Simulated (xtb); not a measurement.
xtb input:

```bash
xtb mol.xyz --gfn 1 --opt tight --chrg 1 --uhf 0
```
mol.xyz:
```
2

Sn    -0.00000000    -0.00000000    -0.99765710
Br     0.00000000     0.00000000     1.42522443
```

Predict the final energy.

-5.93234 Eh (GFN1-xTB).
